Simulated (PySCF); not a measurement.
Job file and geometry (Å, from GFN2-xTB) of an NMR shielding run on `[SiH3]CC[CH2][GeH3]`, C₃H₁₂GeSi, PySCF, GIAO PBE0/pcSseg-1 NMR shielding, non-relativistic, gas phase; density fitting, a coarse starting grid and PySCF grid level 2 are the driver's defaults:

```
$ OMP_NUM_THREADS=1 python probes_run.py task.json out

{"job": {"kind": "nmr", "xc": "PBE0", "basis": "pcSseg-1"}, "charge": 0, "multiplicity": 1}
Si     2.689889     0.453728     0.047510
C      0.831748     0.305587     0.416999
C      0.153623    -0.814808    -0.362460
C     -1.298337    -1.015449     0.059094
Ge    -2.424107     0.598956    -0.115105
H      3.241245     1.582317     0.797963
H      2.889373     0.661593    -1.388122
H      3.356261    -0.785334     0.456892
H      0.328808     1.248900     0.181079
H      0.681378     0.133407     1.485841
H      0.702840    -1.750100    -0.214892
H      0.190171    -0.582227    -1.430269
H     -1.744221    -1.812281    -0.541665
H     -1.334788    -1.349808     1.098810
H     -2.206774     1.594750     0.980467
H     -2.187539     1.307146    -1.412343
H     -3.876565     0.235655    -0.069708
```

Task: What does the program print?

Result: 
```
coarse grid: 59032 points
cycle   1  E = -2487.1649648108  dE = -5.735e-01  |g| = 8.909e-01  |ddm| = 3.574e+00
cycle   2  E = -2487.1326211381  dE =  3.234e-02  |g| = 9.122e-01  |ddm| = 9.494e-01
cycle   3  E = -2487.2302951918  dE = -9.767e-02  |g| = 9.789e-02  |ddm| = 6.322e-01
cycle   4  E = -2487.2322574720  dE = -1.962e-03  |g| = 3.574e-02  |ddm| = 1.160e-01
cycle   5  E = -2487.2325478881  dE = -2.904e-04  |g| = 4.320e-03  |ddm| = 3.294e-02
cycle   6  E = -2487.2325513741  dE = -3.486e-06  |g| = 7.809e-04  |ddm| = 5.052e-03
final grid: 123056 points
cycle   7  E = -2487.2325807850  dE = -1.110e-07  |g| = 8.407e-04  |ddm| = 2.757e-03
cycle   8  E = -2487.2325807117  dE =  7.333e-08  |g| = 1.049e-03  |ddm| = 1.775e-03
cycle   9  E = -2487.2325809617  dE = -2.500e-07  |g| = 6.346e-05  |ddm| = 8.887e-04
cycle  10  E = -2487.2325809628  dE = -1.074e-09  |g| = 1.299e-05  |ddm| = 8.916e-05
cycle  11  E = -2487.2325809628  dE = -2.274e-11  |g| = 4.366e-06  |ddm| = 1.360e-05
converged SCF energy = -2487.2325809628

GIAO shielding tensors (ppm)
atom      isotropic    diamagn.    paramagn.     s11        s22        s33       span
  0 Si     420.222     879.587    -459.366    392.561    399.069    469.034     76.473
  1 C      172.708     253.689     -80.981    163.010    168.295    186.818     23.808
  2 C      158.871     248.827     -89.956    150.578    156.692    169.343     18.765
  3 C      169.456     249.038     -79.582    155.322    161.392    191.655     36.332
  4 Ge    1577.605    2755.623   -1178.019   1486.512   1552.583   1693.719    207.207
  5 H       27.773      28.395      -0.622     24.198     25.515     33.607      9.409
  6 H       27.979      28.847      -0.868     24.464     26.467     33.008      8.544
  7 H       27.944      28.811      -0.867     24.449     26.179     33.203      8.755
  8 H       30.858      33.474      -2.616     24.545     32.498     35.530     10.985
  9 H       31.201      33.010      -1.809     26.319     31.096     36.188      9.869
 10 H       29.851      32.190      -2.340     23.574     29.863     36.115     12.541
 11 H       30.281      32.983      -2.702     25.386     30.172     35.285      9.899
 12 H       30.228      30.142       0.086     23.812     28.833     38.041     14.229
 13 H       30.617      31.148      -0.532     25.697     29.271     36.882     11.185
 14 H       28.047      29.621      -1.574     21.107     24.040     38.994     17.887
 15 H       28.396      29.618      -1.222     21.787     23.794     39.608     17.820
 16 H       28.284      28.727      -0.443     21.644     22.470     40.738     19.094
```

Relativistic effects, spin–orbit coupling among them, are left out; they matter for Ge and for the light atoms bonded to it.

Size and cost of the density-fitted run: 176 basis functions, 48 s wall time on 1 thread of an Arm Neoverse N1, shared host; peak memory 0.96 GiB.
